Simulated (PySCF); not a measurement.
C2H8BCl2N, neutral, multiplicity 1.

```xyz
14

B      0.7371     0.0654     0.0722
H      1.8175    -0.4647    -0.0759
Cl     0.5908     0.8563     1.7318
Cl     0.3063     1.1799    -1.3275
C     -0.1710    -2.0331    -1.0839
N     -0.3554    -1.1433     0.0738
C     -1.7533    -0.6959     0.2151
H     -0.8796    -2.8726    -1.0431
H     -0.3355    -1.4436    -1.9949
H      0.8604    -2.4056    -1.0883
H     -0.1072    -1.6572     0.9239
H     -2.4250    -1.5626     0.2882
H     -2.0077    -0.0867    -0.6607
H     -1.8259    -0.0718     1.1137
```

Geometry: PBE0-D3(BJ)/def2-SVP. The structure was generated by enumeration; whether it is a known compound was not checked.

Calculation: PBE/pcSseg-1 (PySCF). Non-relativistic, no solvent.

Computed absolute GIAO shielding of each atom: isotropic value and principal components (ppm):
```json
[
 {"atom": "B1", "σ(iso)": "93.3", "σ11": "81.4", "σ22": "97.5", "σ33": "101.1", "span": "19.7"},
 {"atom": "H2", "σ(iso)": "27.1", "σ11": "24.7", "σ22": "26.6", "σ33": "30.0", "span": "5.2"},
 {"atom": "Cl3", "σ(iso)": "863.4", "σ11": "734.1", "σ22": "865.0", "σ33": "991.0", "span": "256.9"},
 {"atom": "Cl4", "σ(iso)": "925.9", "σ11": "839.4", "σ22": "907.6", "σ33": "1030.8", "span": "191.4"},
 {"atom": "C5", "σ(iso)": "139.2", "σ11": "110.6", "σ22": "126.5", "σ33": "180.4", "span": "69.8"},
 {"atom": "N6", "σ(iso)": "183.6", "σ11": "159.4", "σ22": "191.6", "σ33": "199.8", "span": "40.3"},
 {"atom": "C7", "σ(iso)": "145.8", "σ11": "124.5", "σ22": "132.6", "σ33": "180.4", "span": "55.9"},
 {"atom": "H8", "σ(iso)": "29.2", "σ11": "24.6", "σ22": "26.9", "σ33": "36.0", "span": "11.4"},
 {"atom": "H9", "σ(iso)": "28.3", "σ11": "23.4", "σ22": "28.8", "σ33": "32.6", "span": "9.2"},
 {"atom": "H10", "σ(iso)": "28.6", "σ11": "24.2", "σ22": "26.4", "σ33": "35.3", "span": "11.2"},
 {"atom": "H11", "σ(iso)": "28.7", "σ11": "22.6", "σ22": "26.3", "σ33": "37.0", "span": "14.4"},
 {"atom": "H12", "σ(iso)": "29.6", "σ11": "25.2", "σ22": "27.3", "σ33": "36.2", "span": "11.0"},
 {"atom": "H13", "σ(iso)": "28.3", "σ11": "23.0", "σ22": "29.3", "σ33": "32.4", "span": "9.4"},
 {"atom": "H14", "σ(iso)": "27.7", "σ11": "21.4", "σ22": "29.1", "σ33": "32.5", "span": "11.1"}
]
```
